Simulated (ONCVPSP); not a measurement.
## Building the ONCV potential for Ge (BLYP, scalar-relativistic).

ONCVPSP 4.0.1 was run on this input:

```
# ATOM AND REFERENCE CONFIGURATION
# atsym  z   nc   nv     iexc    psfile
  Ge 32.00    6    2  -106131      upf
#
#   n    l    f
    1    0    2.00
    2    0    2.00
    2    1    6.00
    3    0    2.00
    3    1    6.00
    3    2   10.00
    4    0    2.00
    4    1    2.00
#
# PSEUDOPOTENTIAL AND OPTIMIZATION
# lmax
    2
#
#   l,   rc,      ep,       ncon, nbas, qcut
    0    1.55    0.00    4    6    5.20
    1    2.20    0.00    4    8    3.60
    2    1.95    0.16    3    6    4.90
#
# LOCAL POTENTIAL
# lloc, lpopt,  rc(5),   dvloc0
    4    5    1.20    0.00
#
# VANDERBILT-KLEINMAN-BYLANDER PROJECTORs
# l, nproj, debl
    0    2    0.40
    1    2    2.60
    2    1    2.40
#
# MODEL CORE CHARGE
# icmod, fcfact, rcfact
    3    5.50    1.60
#
# LOG DERIVATIVE ANALYSIS
# epsh1, epsh2, depsh
   -2.00    5.00    0.02
#
# OUTPUT GRID
# rlmax, drl
    6.00    0.01
#
# TEST CONFIGURATIONS
# ncnf
    4
# nvcnf
#   n    l    f
    2
    4    0    2.00
    4    1    1.00
#
    2
    4    0    2.00
    4    1    0.00
#
    2
    4    0    1.00
    4    1    0.00
#
    2
    4    0    1.00
    4    1    3.00
#
```

Command:

```bash
oncvpsp.x < Ge.dat > Ge.out
```

The program printed (shortened: citation, most of the input echo, consistency checks and plot data are left out):

```
ONCVPSP  (Optimized Norm-Conservinng Vanderbilt PSeudopotential)
scalar-relativistic version 4.0.1

test_data: must have ncon+3 <= nbas <= ncon+5, l=   0
 for nproj=2
ERROR: test_data found   1 ERROR; stopping
```

The run stopped because the input breaks a rule of the program on the basis size: nbas must lie between ncon + 3 and ncon + 5.

The run took about 0.01 s on one core of a shared server CPU.
